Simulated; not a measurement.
Reactions of `N[SiH2][SiH2][SeH]`.

Computed with an electronic-structure code on PBE0-D4/def2-TZVP structures; ΔE is electronic, products minus reactants. CCSD(T)/CBS is the MP2 limit (def2-TZVPP, def2-QZVPP) plus CCSD(T) − MP2 in def2-TZVPP, frozen cores. This one scheme is used for every species. For Se outer-core shells are correlated without core-valence functions, which leaves a few kJ/mol of doubt a bond. Scalar relativity is left out up to krypton. Each species was taken in one conformer, which may not be the lowest.

(1) Order these by ΔE at CCSD(T)/CBS, lowest first. (Estimate.)
A. `N[SiH2][SiH2][SeH]` + NH₃ → `N[SiH2]N` + `[SiH3][SeH]`
B. `N[SiH2][SiH2][SeH]` + `CC=N` → `CC(=N)[SeH]` + `N[SiH2][SiH3]`
C. `N[SiH2][SiH2][SeH]` + H₂ → `N[SiH3]` + `[SiH3][SeH]`

Largest T1 diagnostic: 0.012, for `CC(=N)[SeH]`.

Answers

(1) A (-59.0 kJ/mol), C (-14.3 kJ/mol), B (+87.1 kJ/mol).

Wall-clock times of runs on species here: PBE0-D4/def2-TZVP vibrational analysis (7 runs), 0.15 to 84 s each. They ran on 2 to 4 threads of AMD EPYC 7R13 or Arm Neoverse V2 (where recorded). Some shared hosts; development build.
